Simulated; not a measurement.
The nobelium ion No4+, configuration [Hg] 5f(5/2: 6, 7/2: 7) 6p(1/2: 2, 3/2: 3) (not the ground configuration).

All-electron calculation, Dirac Kohn-Sham, BLYP, spin-unpolarised, spherical densities, finite nucleus; Fermi nuclear charge, rms radius 5.9 fm (estimated from 0.836 A^(1/3) + 0.57 fm). Program: a radial shooting solver on a logarithmic mesh with Libxc functionals.

Energy parts (eV):
total: -1000219.10
kinetic: 1306435.77
electron-nucleus: -2653976.04
Hartree: 363192.49
exchange-correlation: -15871.32

Orbitals (lengths in bohr, moments of r in powers of bohr; r(max) is where P^2 peaks):
\begin{tabular}{lrrrrr}
orbital & occ. & eigenvalue (eV) & <r> & r(max) & small-component weight \\ \hline
1s1/2 & 2 & -149525.1 & 0.01162 & 0.006636 & 1.63e-01 \\
2s1/2 & 2 & -29124.25 & 0.04784 & 0.04114 & 3.92e-02 \\
2p1/2 & 2 & -28239.50 & 0.03804 & 0.02830 & 3.96e-02 \\
2p3/2 & 4 & -21751.99 & 0.04973 & 0.03864 & 3.18e-02 \\
3s1/2 & 2 & -7614.996 & 0.1253 & 0.1170 & 1.37e-02 \\
3p1/2 & 2 & -7197.871 & 0.1168 & 0.1074 & 1.37e-02 \\
3p3/2 & 4 & -5663.324 & 0.1377 & 0.1276 & 1.14e-02 \\
3d3/2 & 4 & -5007.279 & 0.1180 & 0.09729 & 1.13e-02 \\
3d5/2 & 6 & -4717.167 & 0.1240 & 0.1025 & 1.07e-02 \\
4s1/2 & 2 & -2081.230 & 0.2700 & 0.2591 & 5.16e-03 \\
4p1/2 & 2 & -1884.802 & 0.2665 & 0.2540 & 5.07e-03 \\
4p3/2 & 4 & -1464.537 & 0.3060 & 0.2920 & 4.18e-03 \\
4d3/2 & 4 & -1155.043 & 0.2991 & 0.2784 & 3.96e-03 \\
4d5/2 & 6 & -1081.336 & 0.3103 & 0.2888 & 3.76e-03 \\
4f5/2 & 6 & -673.4284 & 0.2921 & 0.2400 & 3.42e-03 \\
4f7/2 & 8 & -652.7108 & 0.2974 & 0.2444 & 3.34e-03 \\
5s1/2 & 2 & -515.5031 & 0.5461 & 0.5249 & 1.82e-03 \\
5p1/2 & 2 & -433.0398 & 0.5609 & 0.5342 & 1.72e-03 \\
5p3/2 & 4 & -322.1808 & 0.6434 & 0.6092 & 1.37e-03 \\
5d3/2 & 4 & -201.5811 & 0.6996 & 0.6420 & 1.15e-03 \\
5d5/2 & 6 & -185.2876 & 0.7274 & 0.6652 & 1.07e-03 \\
6s1/2 & 2 & -107.6211 & 1.189 & 1.093 & 4.52e-04 \\
6p1/2 & 2 & -82.2010 & 1.306 & 1.175 & 3.72e-04 \\
6p3/2 & 3 & -63.8759 & 1.547 & 1.382 & 2.63e-04 \\
5f5/2 & 6 & -51.8986 & 0.9809 & 0.7735 & 6.17e-04 \\
5f7/2 & 7 & -49.3933 & 1.010 & 0.7899 & 5.87e-04 \\
\end{tabular}

The highest occupied level is 5f7/2 at -49.393 eV. The density falls to 0.001 e/bohr^3 at r = 3.13 bohr. The electron density at the nucleus is 1.45e+07 e/bohr^3.

The run behind this needed 0.21 s on one thread (processor not recorded).
